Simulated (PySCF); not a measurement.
Two species compared at the same levels of theory.

First species: C6H7Cl2N.
SMILES: `C/C=C(\CC#N)C(Cl)Cl`

Second species: C2H7FSi2.
Z-matrix (Å and degrees, GFN2-xTB geometry), rows numbered from 1:
```
C 
C   1  1.3308
Si  2  1.8962  1  120.77
Si  2  1.8840  1  120.51  3  -179.45
F   4  1.6135  2  107.30  1  -152.47
H   1  1.0803  2  122.17  3     0.16
H   1  1.0810  2  122.72  3  -179.72
H   3  1.4656  2  108.63  1  -122.20
H   3  1.4629  2  109.34  1   117.36
H   3  1.4664  2  108.69  1    -2.59
H   4  1.4563  2  113.36  1   -37.62
H   4  1.4577  2  112.67  1    93.28
```

Levels: CAM-B3LYP/def2-SVPD for dipole moment, HOMO energy, LUMO energy, HOMO–LUMO gap, static isotropic polarisability and electronic spatial extent ⟨r²⟩ about the centre of nuclear charge; TDDFT CAM-B3LYP/def2-SVPD for lowest singlet excitation; TDA CAM-B3LYP/def2-SVPD for lowest triplet excitation (Tamm–Dancoff); GFN2-xTB for rotational constant A and rotational constant C. Geometries: GFN2-xTB. Each structure is a single optimised conformer of the isolated species, non-relativistic unless stated. Electronic properties by PySCF.

Dipoles, sizes and rotational constants follow the conformer. The torsions of the flexible species, by atom-mapped SMILES:
- `[CH3:1]/[CH:2]=[C:3](\[CH2:4][C:5]#[N:6])[CH:7]([Cl:8])[Cl:9]`: C2–C3–C4–C5 67°, C2–C3–C7–Cl8 -120°
- `[CH2:1]=[C:2]([SiH3:3])[SiH2:4][F:5]`: C1–C2–Si4–F5 -152°

| property | column X | column Y |
| --- | --- | --- |
| dipole moment | 2.15 D | 4.22 D |
| HOMO energy | -9.60 eV | -9.36 eV |
| LUMO energy | 0.11 eV | 0.07 eV |
| HOMO–LUMO gap | 9.71 eV | 9.43 eV |
| lowest singlet excitation | 5.77 eV | 6.66 eV |
| lowest triplet excitation (Tamm–Dancoff) | 4.18 eV | 4.16 eV |
| static isotropic polarisability | 76.3 au | 102.2 au |
| electronic spatial extent ⟨r²⟩ about the centre of nuclear charge | 804 bohr² | 1763 bohr² |
| rotational constant A | 4.079 GHz | 1.470 GHz |
| rotational constant C | 1.504 GHz | 0.675 GHz |

Q: Which column belongs to which species?

A: Column X is the second species and column Y the first. The first has 16 atoms and 84 electrons, the second 12 and 56.

Q: How does each property change from the first species to the second?

A: dipole moment -2.07 D; HOMO energy -0.24 eV; LUMO energy +0.04 eV; HOMO–LUMO gap +0.28 eV; lowest singlet excitation -0.89 eV; lowest triplet excitation (Tamm–Dancoff) +0.02 eV; static isotropic polarisability -25.9 au; electronic spatial extent ⟨r²⟩ about the centre of nuclear charge -959 bohr²; rotational constant A +2.609 GHz; rotational constant C +0.829 GHz.

On the first: No computed singlet falls in the visible range (750 to 380 nm, 1.65 to 3.26 eV); S1 lies 3.40 eV above its blue end. The vertical singlet–triplet gap S1 − T1 is 2.50 eV (TDDFT singlet less Tamm–Dancoff triplet; S1: HOMO→LUMO, weight 0.60; T1: HOMO→LUMO, weight 0.85).

On the second: The vertical singlet–triplet gap S1 − T1 is 1.59 eV (TDDFT singlet less Tamm–Dancoff triplet; S1: HOMO−1→LUMO, weight 0.96; T1: HOMO→LUMO, weight 0.88). No computed singlet falls in the visible range (750 to 380 nm, 1.65 to 3.26 eV); S1 lies 2.51 eV above its blue end.

Of two timed runs behind this (TDDFT CAM-B3LYP/def2-SVPD; inputs of 12 to 16 atoms), the shorter took 23 s of wall time and the longer 2.1 min, on one thread of Arm Neoverse V1 or Intel Xeon at 2.7 GHz. The hosts were shared with other jobs.
